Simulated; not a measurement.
Program: an electronic-structure code.

Input file:

```yaml
crystal:
  periodic: [false, false, false]
  atoms:
    - { symbol: C, position_ang: [-0.275674, 1.406202, -1.033056] }
    - { symbol: Si, position_ang: [-1.422746, 0.284804, 0.054167] }
    - { symbol: C, position_ang: [-0.231108, -0.800165, 0.666937] }
    - { symbol: "N", position_ang: [0.509379, -1.699868, 1.211595] }
    - { symbol: H, position_ang: [-0.68365, 1.431574, -2.055789] }
    - { symbol: H, position_ang: [-0.334248, 2.436818, -0.648082] }
    - { symbol: H, position_ang: [0.781802, 1.114484, -1.086543] }
    - { symbol: H, position_ang: [0.689861, -2.606461, 0.773628] }
    - { symbol: H, position_ang: [0.966373, -1.567398, 2.117154] }
basis:
  gaussian: { orbitals: def2-SVP }
hamiltonian:
  xc: cam_b3lyp
  dispersion: d4
neb:
  order_check: false
  images: 5
  f_tol: 0.05
  max_iterations: 8
  final_atoms:
    - { symbol: C, position_ang: [-0.29307376, 1.66334054, -0.54644598] }
    - { symbol: Si, position_ang: [-0.32229408, 0.01556164, -0.99528386] }
    - { symbol: C, position_ang: [0.57190959, -1.31886258, -0.08794713] }
    - { symbol: "N", position_ang: [0.48443607, -1.4231991, 1.20090527] }
    - { symbol: H, position_ang: [-0.65214557, 2.46131942, -1.2021334] }
    - { symbol: H, position_ang: [0.16260068, 2.00176398, 0.3885085] }
    - { symbol: H, position_ang: [-0.89067241, -0.4361333, -2.28291215] }
    - { symbol: H, position_ang: [1.04521308, -2.113821, 1.7060592] }
    - { symbol: H, position_ang: [-0.1059846, -0.84997962, 1.81926054] }
  initial_path:
    images:
      - { positions_ang: [[-0.275674, 1.406202, -1.033056], [-1.422746, 0.284804, 0.054167], [-0.231108, -0.800165, 0.666937], [0.509379, -1.699868, 1.211595], [-0.68365, 1.431574, -2.055789], [-0.334248, 2.436818, -0.648082], [0.781802, 1.114484, -1.086543], [0.689861, -2.606461, 0.773628], [0.966373, -1.567398, 2.117154]] }
      - { positions_ang: [[-0.17390279, 1.54977198, -1.03786449], [-1.11249799, 0.26448151, -0.02968932], [0.02813754, -0.77569176, 0.71049383], [0.52839829, -1.76405993, 1.28614433], [-0.53318316, 1.56155786, -2.07181428], [-0.37677143, 2.52244788, -0.62898546], [0.13730813, 0.99799091, -1.28797699], [0.73464314, -2.65608576, 0.84017278], [0.76785726, -1.70042268, 2.21953061]] }
      - { positions_ang: [[-0.07213158, 1.69334196, -1.04267297], [-0.80224997, 0.24415903, -0.11354564], [0.28738309, -0.75121852, 0.75405066], [0.54741758, -1.82825186, 1.36069365], [-0.38271632, 1.69154171, -2.08783956], [-0.41929486, 2.60807776, -0.60988893], [-0.50718575, 0.88149781, -1.48941099], [0.77942528, -2.70571052, 0.90671755], [0.56934153, -1.83344736, 2.32190723]] }
      - { positions_ang: [[0.02963963, 1.83691194, -1.04748146], [-0.49200196, 0.22383654, -0.19740196], [0.54662863, -0.72674528, 0.79760748], [0.56643687, -1.89244379, 1.43524298], [-0.23224947, 1.82152557, -2.10386484], [-0.46181828, 2.69370763, -0.59079239], [-1.15167962, 0.76500472, -1.69084498], [0.82420742, -2.75533528, 0.97326233], [0.37082579, -1.96647204, 2.42428384]] }
      - { positions_ang: [[-0.0779315, 1.77905481, -0.88046963], [-0.43543267, 0.15441157, -0.46336259], [0.55505562, -0.92411771, 0.50242261], [0.53910327, -1.73602889, 1.35713041], [-0.37221484, 2.03479018, -1.80328769], [-0.25367863, 2.46305975, -0.26435876], [-1.06467722, 0.36462538, -1.8882007], [0.89787597, -2.54149719, 1.21752795], [0.21188899, -1.5943079, 2.2226094]] }
      - { positions_ang: [[-0.18550263, 1.72119767, -0.7134578], [-0.37886337, 0.08498661, -0.72932322], [0.5634826, -1.12149014, 0.20723774], [0.51176967, -1.57961399, 1.27901784], [-0.51218021, 2.2480548, -1.50271054], [-0.04553898, 2.23241187, 0.06207487], [-0.97767481, -0.03575396, -2.08555643], [0.97154453, -2.32765909, 1.46179357], [0.0529522, -1.22214376, 2.02093497]] }
      - { positions_ang: [[-0.29307376, 1.66334054, -0.54644598], [-0.32229408, 0.01556164, -0.99528386], [0.57190959, -1.31886258, -0.08794713], [0.48443607, -1.4231991, 1.20090527], [-0.65214557, 2.46131942, -1.2021334], [0.16260068, 2.00176398, 0.3885085], [-0.89067241, -0.4361333, -2.28291215], [1.04521308, -2.113821, 1.7060592], [-0.1059846, -0.84997962, 1.81926054]] }
  n_images: 5
```

Launched with:

```bash
$ dft run input.yaml --threads 2 --pin off --max-ram 3072MiB --backend cpu --events-out ev --progress --plain --runs-dir out
```

Question: Does this input run?

Answer: The program refused the input.

```
Error: YAML parse error: error: line 42 column 3: unknown field `n_images`, expected one of images, spring, climbing, order_check, relax_end_points, f_tol, exx_force_gate, max_iterations, max_displacement, density_extrapolation, optimiser, initial_path, freeze_fraction, magnetization_jump, magnetization_bend, levels_near_fermi, parallel_images, constraints, final_atoms
  --> <input>:42:3
   |
40 |       - { positions_ang: [[-0.18550263, 1.72119767, -0.7134578], [-…
41 |       - { positions_ang: [[-0.29307376, 1.66334054, -0.54644598], […
42 |   n_images: 5
   |   ^ unknown field `n_images`, expected one of images, spring, climbing, order_check, relax_end_points, f_tol, exx_force_gate, max_iterations, max_displacement, density_extrapolation, optimiser, initial_path, freeze_fraction, magnetization_jump, magnetization_bend, levels_near_fermi, parallel_images, constraints, final_atoms
```

Timing: the CAM-B3LYP-D4/def2-SVP path search behind this (9 atoms in its input) lasted 0.02 s of wall time on 2 threads of Arm Neoverse V1. The host was shared with other jobs. The program was a development build.
